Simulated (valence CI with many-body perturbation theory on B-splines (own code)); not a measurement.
Values are calculated unless marked as measured or tabulated.
# Cn⁴⁰⁺: magnetic and hyperfine properties of the levels

Method: relativistic CI+MBPT: four valence electrons over a frozen Dirac-Fock core [Xe] 4f14, radial functions for each j: 9 s, 9 p, 10 d, 8 f, 5 g, 3 h, 1 i, with the one-electron correlation potential Σ1, the two-electron term Σ2, the three-electron term Σ3, Breit, model QED; selected CI, second order for the rest (own B-spline code, finite nucleus).

The last digits are not significant, and no measured levels were compared; by estimate large intervals hold to a few tenths of a per cent, small ones and those within an open d or f shell to about a per cent. The list stops below the first excitations out of the core. Only levels of the ground parity were solved; by the run's estimate the other parity begins above the list, which can be wrong where configurations are misplaced. The start configuration was taken from a lighter ion of the sequence.

A/g_I is the dipole constant over the nuclear g factor μ/I (μ in nuclear magnetons, uniformly magnetised nucleus), B/Q the quadrupole constant per barn. Both hold the static response of the core; the bare values leave it out. Large factors of s and p1/2 electrons are usually good to 5 to 10 %; those of open d and f shells near neutrality can be off by tens of per cent, and small factors of p3/2, d and f electrons come from cancelling terms and can be off by a factor of two or in sign, in half-filled shells by more. B is blank for J = 1/2, where it vanishes, and for nearly pure S terms. Energies count from the lowest level. Levels with J = 0 are left out.

Levels are named by their leading jj configuration (3d3/2^4 stands for four electrons in 3d with j = 3/2), which in mixed levels can hold well under half, so a name can repeat and another be missing. Letters in brackets count levels of one name in rising energy.

```
                    Level  E (cm⁻¹)      g  A/g_I (MHz)  A/g_I bare  B/Q (MHz/b)  B/Q bare
      (5d3/2^3 5d5/2) J=1    298640  1.497       -10200       -4910         6430      5610
      (5d3/2^3 5d5/2) J=4    332890  1.056        20500       22900        -2600     -3850
      (5d3/2^3 5d5/2) J=2    340500  1.177        12200       15400        30700     28200
      (5d3/2^3 5d5/2) J=3    348110  1.097        17900       20700        23600     21200
(5d3/2^2 5d5/2^2) J=2 [a]    619420  1.345        -1250        2480        13600     12500
(5d3/2^2 5d5/2^2) J=4 [a]    631150  1.138        14900       17900       -13800    -13600
(5d3/2^2 5d5/2^2) J=3 [a]    633930  1.199        10100       13300         4490      3980
    (5d3/2^2 5d5/2^2) J=5    645960  1.087        17900       20300        20000     17900
    (5d3/2^2 5d5/2^2) J=6    656250  1.068        19500       21900        25900     23100
    (5d3/2^2 5d5/2^2) J=1    657320  1.034        22900       25400         5030      4390
(5d3/2^2 5d5/2^2) J=3 [b]    664210  1.046        21600       24100         3820      3450
(5d3/2^2 5d5/2^2) J=4 [b]    669380  1.036        21400       23500        -2970     -2200
(5d3/2^2 5d5/2^2) J=2 [b]    671830  1.069        19400       21700        14400     13200
(5d3/2^2 5d5/2^2) J=2 [c]    704200  0.964        27300       29300        -5440     -5300
(5d3/2^2 5d5/2^2) J=4 [c]    716670  1.174        12300       15500        39500     36100
(5d3/2^2 5d5/2^2) J=2 [d]    750000  1.083        19000       21700       -18900    -16900
  (5d3/2 5d5/2^3) J=4 [a]    953650  1.186        10800       13800       -27900    -25900
  (5d3/2 5d5/2^3) J=3 [a]    955430  1.238         6260        9300         5120      5250
  (5d3/2 5d5/2^3) J=1 [a]    968270  1.070        16700       18200         8240      7020
      (5d3/2 5d5/2^3) J=5    975400  1.139        14500       17400       -17300    -16100
      (5d3/2 5d5/2^3) J=6    978360  1.090        17500       19900        35000     32700
  (5d3/2 5d5/2^3) J=2 [a]    993440  1.055        20800       23300        18100     15800
  (5d3/2 5d5/2^3) J=3 [b]    999270  1.087        17900       20400         6320      6720
  (5d3/2 5d5/2^3) J=1 [b]   1034000  1.385        -1530        3390       -17300    -15500
  (5d3/2 5d5/2^3) J=3 [c]   1036200  1.060        19900       22100        32500     29100
  (5d3/2 5d5/2^3) J=4 [b]   1038900  1.055        20100       22300        33500     31200
  (5d3/2 5d5/2^3) J=2 [b]   1045100  1.122        15700       18500       -44200    -40200
```

The calculation behind this needed 2.5 min of wall time on one thread of Arm Neoverse V1. The host was shared with other jobs.
